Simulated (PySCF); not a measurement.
# Spinor energies of Bh¹⁰⁵⁺ (bohrium, charge +105)

Start: 1s2. Calculated with PySCF 2.14 in an uncontracted even-tempered set (15 s from 55 bohr⁻², ratio 2.6; 13 p from 72 bohr⁻², ratio 2.6; 6 d from 74 bohr⁻², ratio 2.8; 3 f from 3100 bohr⁻², ratio 2.8): generalised Hartree-Fock with the X2C-1e Hamiltonian and a Gaussian nucleus; spin-orbit coupling (SO) screened by Boettger's factors.

```json
{"spinor shell": "1s1/2", "electrons": "2", "ε, screened SO (eV)": "-187957.3", "weight of nominal j (screened SO)": "1.000", "rms radius, screened SO (bohr)": "0.0117"}
```

```json
{"quantity": "E (hartree)", "screened SO": "-13918.82399"}
{"quantity": "M_J", "screened SO": "0"}
{"quantity": "⟨J²⟩", "screened SO": "0.000"}
{"quantity": "⟨L²⟩", "screened SO": "0.000"}
{"quantity": "⟨S²⟩", "screened SO": "0.000"}
```

Breit and QED terms are absent; they matter most for the inner s and p1/2 levels.

Densities and radii are taken from the X2C orbitals without a picture-change correction, which distorts them close to the nucleus.
